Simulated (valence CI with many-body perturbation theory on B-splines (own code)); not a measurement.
**Forbidden lines of Ds⁹⁶⁺**

Level of theory: configuration interaction combined with many-body perturbation theory (CI+MBPT): four valence electrons over a frozen Dirac-Fock core [Ne], radial functions for each j: 11 s, 11 p, 9 d, 7 f, 5 g, 2 h, 1 i, with the one-electron correlation potential Σ1 (screened to all orders), the two-electron term Σ2, the three-electron term Σ3, Breit, model QED; selected single and double excitations, second order for the rest (own B-spline code, finite nucleus).

The last digits are not significant, and no measured levels were compared; by estimate large intervals hold to a few tenths of a per cent, small ones and those within an open d or f shell to about a per cent.

Lines 1 to 30 of 30 in falling wavelength, among levels below 503.65 Ry, chosen from the decays that carry over 1 % of a level's rate. Wavelengths and rates use the calculated energies. Electric multipoles are in the length gauge, E1 and E2 with the static RPA response of the core. Weak lines are less certain than strong ones. Lines between different terms over intervals too small for the method are left out, as are lines whose strength nearly cancels. The highest levels of a list are the least certain.

Levels are named by their leading jj configuration (3d3/2^4 stands for four electrons in 3d with j = 3/2), which in mixed levels can hold well under half, so a name can repeat and another be missing. Letters in brackets count levels of one name in rising energy.

```csv
λ vac (Å),Upper,Lower,Type,A (s⁻¹),Branch %
24.98,(3s 3p1/2 3p3/2 3d5/2) J=5,(3s 3p1/2 3p3/2 3d3/2) J=4,M1,7.14e+08,1.1
4.728,(3s 3p1/2 3p3/2 3d5/2) J=4 [a],(3s 3p1/2^2 3d5/2) J=3,M1,8.25e+10,11.0
4.681,(3s 3p1/2 3p3/2 3d3/2) J=3 [a],(3s 3p1/2^2 3d3/2) J=2,M1,4.34e+10,1.1
4.679,(3s 3p1/2 3p3/2 3d3/2) J=0,(3s 3p1/2^2 3d3/2) J=1,M1,8.51e+10,9.2
4.674,(3s 3p1/2 3p3/2 3d3/2) J=1 [a],(3s 3p1/2^2 3d3/2) J=1,M1,7.99e+10,2.3
4.663,(3s 3p1/2 3p3/2 3d5/2) J=5,(3s 3p1/2^2 3d5/2) J=3,E2,1.26e+10,19.4
4.644,(3s 3p1/2 3p3/2 3d5/2) J=1 [a],(3s 3p1/2^2 3d5/2) J=2,M1,7.59e+10,1.4
4.640,(3s 3p1/2 3p3/2 3d5/2) J=3 [a],(3s 3p1/2^2 3d5/2) J=3,M1,5.50e+10,1.2
4.632,(3s^2 3p3/2 3d5/2) J=4,(3s^2 3p1/2 3d5/2) J=3,M1,7.81e+10,46.5
4.632,(3s^2 3p3/2 3d5/2) J=4,(3s^2 3p1/2 3d5/2) J=3,E2,5.33e+09,3.2
4.630,(3s 3p1/2 3p3/2 3d3/2) J=4,(3s 3p1/2^2 3d3/2) J=2,E2,1.40e+10,4.6
4.624,(3s^2 3p3/2 3d5/2) J=4,(3s^2 3p1/2 3d5/2) J=2,E2,9.97e+09,5.9
4.611,(3s^2 3p1/2 3p3/2) J=1,(3s^2 3p1/2^2) J=0,M1,1.03e+11,100.0
4.592,(3s^2 3p3/2 3d5/2) J=2,(3s^2 3p1/2 3d5/2) J=2,M1,6.08e+10,2.5
4.589,(3s^2 3p1/2 3p3/2) J=2,(3s^2 3p1/2^2) J=0,E2,1.31e+10,100.0
4.581,(3s^2 3p3/2^2) J=2,(3s^2 3p1/2 3p3/2) J=2,M1,7.82e+10,18.7
4.581,(3s^2 3p3/2^2) J=2,(3s^2 3p1/2 3p3/2) J=2,E2,2.31e+10,5.5
4.560,(3s^2 3p3/2^2) J=2,(3s^2 3p1/2 3p3/2) J=1,M1,7.82e+10,18.7
4.560,(3s^2 3p3/2^2) J=2,(3s^2 3p1/2 3p3/2) J=1,E2,9.97e+09,2.4
4.525,(3s^2 3p3/2^2) J=0,(3s^2 3p1/2 3p3/2) J=2,E2,3.44e+10,10.1
4.509,(3s^2 3p3/2 3d5/2) J=1,(3s^2 3p1/2 3d5/2) J=2,M1,7.93e+10,2.0
4.504,(3s^2 3p3/2^2) J=0,(3s^2 3p1/2 3p3/2) J=1,M1,1.61e+11,47.1
3.671,(3s 3p1/2 3p3/2 3d3/2) J=4,(3s^2 3p1/2 3p3/2) J=2,E2,2.86e+10,9.3
3.655,(3s 3p1/2 3d3/2^2) J=3,(3s^2 3p1/2 3d3/2) J=2,E2,4.61e+10,2.8
3.645,(3s 3p1/2^2 3d3/2) J=2,(3s^2 3p1/2^2) J=0,E2,3.58e+10,20.1
3.635,(3p1/2^2 3d3/2^2) J=2,(3s 3p1/2^2 3d3/2) J=2,E2,6.87e+10,9.7
3.621,(3p1/2^2 3d3/2^2) J=2,(3s 3p1/2^2 3d3/2) J=1,E2,3.13e+10,4.4
3.160,(3s 3p1/2 3p3/2 3d5/2) J=1 [a],(3s^2 3p1/2 3p3/2) J=1,E2,9.61e+10,1.8
3.145,(3s 3p1/2^2 3d5/2) J=2,(3s^2 3p1/2^2) J=0,E2,1.27e+11,4.4
3.130,(3s 3p1/2 3p3/2 3d5/2) J=0,(3s^2 3p1/2 3p3/2) J=2,E2,1.25e+11,1.4
```

Time and hardware: the run behind this took 5 min of wall time on one thread of AMD EPYC 7R43 (Zen 3). The host was shared with other jobs.
